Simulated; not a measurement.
Results of a calculation; reference values are marked as such.
Task: Orbital eigenvalues (eV) of neutral nobelium, [Rn] 5f14 7s2, of relativity; Dirac values are averaged over j with weights 2j + 1. Spin-unpolarised spherical Kohn-Sham, PBE, point nucleus unless stated (finite: rms radius 5.8989 fm), a radial shooting solver on a logarithmic mesh with Libxc functionals. A level marked "c x" has the speed of light scaled by that factor.

| shell | non-rel. |
|---|---|
| 4p | -1361.1 |
| 4d | -1073.0 |
| 4f | -669.28 |
| 5s | -326.91 |
| 5p | -263.49 |
| 5d | -150.43 |
| 6s | -40.424 |
| 6p | -23.558 |
| 5f | -15.783 |
| 7s | -3.3823 |
| 6d (empty) | -2.0785 |
| 7p (empty) | -1.3405 |

Give the values at the level "Dirac".

Result: 
shell         Dirac  change of magnitude (%)
4p          -1558.4                   +14.50
4d          -1064.2                    -0.81
4f          -615.05                    -8.10
5s          -471.03                   +44.09
5p          -312.93                   +18.77
5d          -145.73                    -3.12
6s          -63.584                   +57.29
6p          -27.600                   +17.16
5f          -5.5840                   -64.62
7s          -4.1498                   +22.69
6d (empty)        -                        -
7p (empty)        -                        -

Of two timed runs behind this, the shorter took 0.15 s of wall time and the longer 0.25 s, on one thread (processor not recorded).
